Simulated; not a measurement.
Species: Bh II. Configuration: [Rn] 5f14 6d4 7s2. Calculated with a radial shooting solver on a logarithmic mesh with Libxc functionals: Dirac Kohn-Sham, BLYP, spin-unpolarised, spherical densities, finite nucleus; open shells are shared between the two j in proportion to 2j + 1; Fermi nuclear charge, rms radius 5.97 fm (estimated from 0.836 A^(1/3) + 0.57 fm).

Unscreened Slater integrals over Kohn-Sham orbitals (eV). Large and small components are both included.

integral,value
"F0(6d5/2,6d5/2)",11.623
"F2(6d5/2,6d5/2)",6.0778
"F4(6d5/2,6d5/2)",4.0161
"F0(6d5/2,6d3/2)",12.029
"F2(6d5/2,6d3/2)",6.2799
"G2(6d5/2,6d3/2)",6.2518
"G4(6d5/2,6d3/2)",4.1392
"F0(6d5/2,7s1/2)",9.9713
"G2(6d5/2,7s1/2)",3.9340
"F0(6d5/2,5f7/2)",14.764
"F2(6d5/2,5f7/2)",4.1332
"F4(6d5/2,5f7/2)",2.0212
"G1(6d5/2,5f7/2)",1.5745
"G3(6d5/2,5f7/2)",1.3305
"G5(6d5/2,5f7/2)",1.0473
"F0(6d3/2,6d3/2)",12.487
"F2(6d3/2,6d3/2)",6.5552
"F0(6d3/2,7s1/2)",10.190
"G2(6d3/2,7s1/2)",3.5838
"F0(6d3/2,5f7/2)",15.714
"F2(6d3/2,5f7/2)",4.7347
"G3(6d3/2,5f7/2)",1.6545
"G5(6d3/2,5f7/2)",1.2907
"F0(7s1/2,7s1/2)",9.0595
"F0(7s1/2,5f7/2)",11.543
"G3(7s1/2,5f7/2)",0.52504
"F0(5f7/2,5f7/2)",29.217
"F2(5f7/2,5f7/2)",14.733
"F4(5f7/2,5f7/2)",9.7431
"F6(5f7/2,5f7/2)",7.2066

The calculation behind this took 0.22 s on one thread (processor not recorded).
